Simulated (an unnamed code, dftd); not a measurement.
System: SiS, charge 0, singlet. SiS (SMILES [Si]=S).
B3LYP-D3(BJ)/def2-TZVP minimum from the unnamed code:
```
Si
S 1 1.9380
```

Property: enthalpy of formation at 298 K (by atomisation, with harmonic B3LYP-D3(BJ) thermal terms and the atoms' measured values of the G2/97 table; no spin-orbit terms), in kJ/mol. UHF or UKS for unpaired electrons; spin-orbit terms are left out. Correlated methods leave the cores frozen. Rows without X2C or -DK are non-relativistic. CBS(X,Y): correlation extrapolated as X^-3, Hartree-Fock from the larger set (Q,5: extrapolated as (X+1)exp(-9√X)). A bracket is a step between two methods taken in the basis named. Functionals run without relativity, which enters their misses. Double hybrids freeze cores in their MP2 part. 'core' is core correlation in cc-pwCVTZ (1s frozen past Ne), 'X2C' scalar relativity in cc-pVTZ-DK, both at CCSD(T). The T1 diagnostic of SSi ([Si]=S, singlet) reaches 0.025 in the sets run.

```tsv
level	program	enthalpy of formation at 298 K (kJ/mol)	difference against the last row
r2SCAN/def2-TZVPD	unnamed code	117.2	8.9
B2PLYP-D4/def2-TZVPD	unnamed code + dftd4	122.9	14.6
MP2/cc-pV(D+d)Z	unnamed code	164.3	56.0
CCSD/CBS(cc-pV(Q+d)Z,cc-pV(5+d)Z)	unnamed code	142.2	33.9
CCSDT(Q)/cc-pV(D+d)Z	unnamed code	181.1	72.8
CCSD(T)/CBS(cc-pV(Q+d)Z,cc-pV(5+d)Z) + [CCSDT(Q) - CCSD(T)]/cc-pV(Q+d)Z + [CCSDTQ - CCSDT(Q)]/cc-pV(D+d)Z + core + X2C	unnamed code	108.3	0.0
CCSD(T)/CBS(cc-pV(Q+d)Z,cc-pV(5+d)Z) + [CCSDT(Q) - CCSD(T)]/cc-pV(5+d)Z + [CCSDTQ - CCSDT(Q)]/cc-pV(D+d)Z + core + X2C	unnamed code	108.3	0.0
```
